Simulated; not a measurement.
Q: Isoelectronic series with 38 electrons, each ion in its NIST ground configuration. Method: Dirac Kohn-Sham, PBE, spin-unpolarised, spherical densities, point nucleus; open shells fill j = l - 1/2 first; computed with a radial shooting solver on a logarithmic mesh with Libxc functionals. Total energies (hartree) and mean radii <r> (bohr) (* marks an orbital that is empty in some or all of the ions):

ion    configuration  E (hartree)  4d5/2*   4d3/2   4p3/2   4p1/2   4s1/2
Ag9+        [Kr] 4d2  -5293.49098   1.032   1.025  0.9250  0.9034  0.8648
Cs17+       [Kr] 4d2   -7679.3165  0.7130  0.7071  0.6844  0.6646  0.6524
Lu33+       [Kr] 4d2  -13985.8313  0.4516  0.4456  0.4538  0.4328  0.4343
Au41+       [Kr] 4d2  -17982.6284  0.3828  0.3765  0.3882  0.3658  0.3693
Fr49+       [Kr] 4d2  -22616.3999  0.3323  0.3256  0.3388  0.3145  0.3190
Am57+       [Kr] 4d2  -27972.1387  0.2935  0.2864  0.3001  0.2736  0.2786
Lr65+       [Kr] 4d2  -34176.4452  0.2628  0.2552  0.2689  0.2396  0.2449

Estimate the row of Eu25+ ([Kr] 4d2).

A: E (hartree) -10565.9819; 4d5/2* 0.5516; 4d3/2 0.5458; 4p3/2 0.5455; 4p1/2 0.5255; 4s1/2 0.5228.

Timing: 8 timed runs behind this took 0.13 to 0.25 s of wall time each (median 0.16 s), on one thread (processor not recorded).
